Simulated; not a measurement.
Born–Oppenheimer molecular dynamics of CH$_{4}$OS$_{2}$Si (9 atoms, charge 0, multiplicity 1). It starts from a relaxed structure.

These are results of an electronic-structure code, UKS B3LYP-D4/STO-3G, not measurements.

```json
{
  "ensemble": "NVE (velocity Verlet)",
  "time step": "1 fs",
  "steps asked": "150",
  "starting velocities drawn for": "300 K",
  "masses": "H 10 u",
  "seed": "25539"
}
```

Frames 1 fs apart, positions in Å.

Velocities at 40.0 fs (Å/ps):

```
S 0.30 0.05 0.17
S 0.26 0.82 -0.95
Si 0.01 0.03 0.31
C -0.17 -0.95 1.29
O 1.89 -4.21 1.57
H 0.85 3.47 1.20
H -3.64 2.66 -0.06
H -0.60 -1.13 -3.65
H -1.25 0.01 0.07
```

```xyz
9
Properties=species:S:1:pos:R:3 time_fs=40.0 energy_less_start_eV=0.222 T=56
S -0.482 2.462 0.572
S 1.385 1.529 0.178
Si 1.010 -0.545 -0.136
C -0.637 -1.247 0.303
O -0.400 -0.805 -1.106
H -0.740 2.902 -0.709
H 2.158 -1.376 -0.233
H -0.812 -2.313 0.308
H -1.322 -0.634 0.873
9
Properties=species:S:1:pos:R:3 time_fs=41.0 energy_less_start_eV=0.225 T=52
S -0.482 2.462 0.572
S 1.386 1.530 0.177
Si 1.010 -0.545 -0.136
C -0.637 -1.248 0.304
O -0.398 -0.809 -1.105
H -0.739 2.905 -0.708
H 2.155 -1.374 -0.233
H -0.813 -2.315 0.305
H -1.324 -0.634 0.874
9
Properties=species:S:1:pos:R:3 time_fs=42.0 energy_less_start_eV=0.222 T=55
S -0.482 2.462 0.573
S 1.386 1.531 0.176
Si 1.009 -0.545 -0.135
C -0.635 -1.248 0.305
O -0.396 -0.813 -1.104
H -0.738 2.909 -0.706
H 2.152 -1.371 -0.233
H -0.814 -2.317 0.302
H -1.327 -0.633 0.874
9
Properties=species:S:1:pos:R:3 time_fs=43.0 energy_less_start_eV=0.214 T=64
S -0.482 2.461 0.573
S 1.387 1.532 0.176
Si 1.007 -0.544 -0.134
C -0.632 -1.248 0.305
O -0.394 -0.817 -1.104
H -0.736 2.912 -0.704
H 2.150 -1.370 -0.234
H -0.815 -2.320 0.300
H -1.330 -0.633 0.875
9
Properties=species:S:1:pos:R:3 time_fs=44.0 energy_less_start_eV=0.203 T=76
S -0.481 2.461 0.572
S 1.388 1.534 0.175
Si 1.005 -0.544 -0.133
C -0.628 -1.248 0.305
O -0.392 -0.821 -1.105
H -0.735 2.914 -0.702
H 2.149 -1.368 -0.235
H -0.817 -2.324 0.299
H -1.334 -0.632 0.876
9
Properties=species:S:1:pos:R:3 time_fs=45.0 energy_less_start_eV=0.192 T=88
S -0.481 2.461 0.572
S 1.389 1.535 0.174
Si 1.003 -0.543 -0.132
C -0.623 -1.248 0.305
O -0.391 -0.824 -1.106
H -0.733 2.917 -0.700
H 2.149 -1.367 -0.236
H -0.819 -2.328 0.299
H -1.338 -0.632 0.877
9
Properties=species:S:1:pos:R:3 time_fs=46.0 energy_less_start_eV=0.183 T=98
S -0.481 2.460 0.572
S 1.390 1.537 0.173
Si 1.000 -0.543 -0.131
C -0.618 -1.247 0.304
O -0.389 -0.827 -1.108
H -0.731 2.919 -0.698
H 2.149 -1.367 -0.237
H -0.821 -2.333 0.299
H -1.343 -0.632 0.879
9
Properties=species:S:1:pos:R:3 time_fs=47.0 energy_less_start_eV=0.177 T=105
S -0.480 2.459 0.572
S 1.391 1.538 0.173
Si 0.996 -0.542 -0.129
C -0.613 -1.247 0.304
O -0.388 -0.830 -1.110
H -0.730 2.921 -0.696
H 2.150 -1.366 -0.238
H -0.823 -2.337 0.300
H -1.347 -0.632 0.880
9
Properties=species:S:1:pos:R:3 time_fs=48.0 energy_less_start_eV=0.173 T=109
S -0.480 2.459 0.572
S 1.392 1.540 0.172
Si 0.993 -0.540 -0.128
C -0.608 -1.247 0.304
O -0.387 -0.832 -1.113
H -0.727 2.924 -0.694
H 2.152 -1.366 -0.240
H -0.825 -2.341 0.302
H -1.352 -0.632 0.880
9
Properties=species:S:1:pos:R:3 time_fs=49.0 energy_less_start_eV=0.172 T=111
S -0.479 2.458 0.572
S 1.394 1.542 0.171
Si 0.989 -0.539 -0.126
C -0.604 -1.248 0.305
O -0.386 -0.835 -1.117
H -0.725 2.925 -0.691
H 2.154 -1.366 -0.242
H -0.827 -2.345 0.305
H -1.356 -0.633 0.881
9
Properties=species:S:1:pos:R:3 time_fs=50.0 energy_less_start_eV=0.171 T=112
S -0.479 2.457 0.571
S 1.395 1.544 0.171
Si 0.985 -0.538 -0.125
C -0.601 -1.249 0.305
O -0.385 -0.837 -1.121
H -0.723 2.927 -0.689
H 2.156 -1.366 -0.244
H -0.828 -2.349 0.309
H -1.360 -0.635 0.880
9
Properties=species:S:1:pos:R:3 time_fs=51.0 energy_less_start_eV=0.169 T=114
S -0.479 2.456 0.571
S 1.397 1.546 0.170
Si 0.982 -0.536 -0.123
C -0.599 -1.250 0.306
O -0.384 -0.839 -1.125
H -0.721 2.929 -0.687
H 2.159 -1.367 -0.246
H -0.830 -2.352 0.313
H -1.364 -0.637 0.880
```

Of the whole run (150 fs, mean temperature of the second half 144 K): The conserved energy stayed within 0.11 meV per atom of its start (net change 0.029 meV per atom), so the integration is sound. The temperature averaged 0.48 of the 300 K drawn at the start: a run that starts near a minimum puts about half its kinetic energy into the potential. A run of 0.15 ps of so small a system gives no equilibrium averages. Limits of this set-up: minimal basis.

Run time: 7.6 min on 1 CPU thread of a shared host.
